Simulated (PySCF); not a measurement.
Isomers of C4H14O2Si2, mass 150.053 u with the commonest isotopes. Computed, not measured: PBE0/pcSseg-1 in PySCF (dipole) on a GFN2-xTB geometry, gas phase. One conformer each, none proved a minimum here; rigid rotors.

Task: Order these by rotational constant B, smallest first.
A. `[CH3:1][CH2:2][Si@@H:3]([O:4][CH3:5])[O:6][SiH2:7][CH3:8]` with C1–C2–Si3–O4 -58°, C2–Si3–O4–C5 169°, C2–Si3–O6–Si7 -57°, Si3–O6–Si7–C8 -49°
B. `[CH3:1][O:2][SiH2:3][O:4][CH2:5][C@@H:6]([CH3:7])[SiH3:8]` with C1–O2–Si3–O4 176°, O2–Si3–O4–C5 52°, Si3–O4–C5–C6 -168°, O4–C5–C6–C7 -160°
C. `[CH3:1][O:2][CH2:3][Si@@H:4]([CH3:5])[O:6][SiH2:7][CH3:8]` with C1–O2–C3–Si4 -174°, O2–C3–Si4–C5 -62°, C3–Si4–O6–Si7 -40°, Si4–O6–Si7–C8 -46°

Result: B (603.9 MHz), A (1019 MHz), C (1090 MHz).

Task: Order these by dipole moment, smallest first.
A. `[CH3:1][CH2:2][Si@@H:3]([O:4][CH3:5])[O:6][SiH2:7][CH3:8]` with C1–C2–Si3–O4 -58°, C2–Si3–O4–C5 169°, C2–Si3–O6–Si7 -57°, Si3–O6–Si7–C8 -49°
B. `[CH3:1][O:2][CH2:3][Si@@H:4]([CH3:5])[O:6][SiH2:7][CH3:8]` with C1–O2–C3–Si4 -174°, O2–C3–Si4–C5 -62°, C3–Si4–O6–Si7 -40°, Si4–O6–Si7–C8 -46°
C. `[CH3:1][O:2][SiH2:3][O:4][CH2:5][C@@H:6]([CH3:7])[SiH3:8]` with C1–O2–Si3–O4 176°, O2–Si3–O4–C5 52°, Si3–O4–C5–C6 -168°, O4–C5–C6–C7 -160°

Result: A (1.24 D), B (1.90 D), C (2.43 D).

Task: Order these by rotational constant A, largest first.
A. `[CH3:1][CH2:2][Si@@H:3]([O:4][CH3:5])[O:6][SiH2:7][CH3:8]` with C1–C2–Si3–O4 -58°, C2–Si3–O4–C5 169°, C2–Si3–O6–Si7 -57°, Si3–O6–Si7–C8 -49°
B. `[CH3:1][O:2][SiH2:3][O:4][CH2:5][C@@H:6]([CH3:7])[SiH3:8]` with C1–O2–Si3–O4 176°, O2–Si3–O4–C5 52°, Si3–O4–C5–C6 -168°, O4–C5–C6–C7 -160°
C. `[CH3:1][O:2][CH2:3][Si@@H:4]([CH3:5])[O:6][SiH2:7][CH3:8]` with C1–O2–C3–Si4 -174°, O2–C3–Si4–C5 -62°, C3–Si4–O6–Si7 -40°, Si4–O6–Si7–C8 -46°

Result: B (3023 MHz), A (1536 MHz), C (1420 MHz).

```csv
SMILES,point group,Ia (u·Å²),Ib (u·Å²),Ic (u·Å²),κ,μa (D),μb (D),μc (D)
CO[SiH2]OC[C@@H](C)[SiH3],C1,167.19,836.84,949.92,-0.94,2.02,1.29,0.39
COC[Si@@H](C)O[SiH2]C,C1,355.80,463.78,629.94,-0.07,1.64,0.86,0.44
CC[Si@@H](OC)O[SiH2]C,C1,329.05,495.74,623.08,-0.43,0.67,0.66,0.81
```

Time and hardware: 3 timed runs behind this (PBE0/pcSseg-1 NMR shielding; inputs of 22 atoms) took 41 s to 2.2 min of wall time each, on one thread of Arm Neoverse V1 or Intel Xeon at 2.5 GHz. The hosts were shared, so the times are rough.
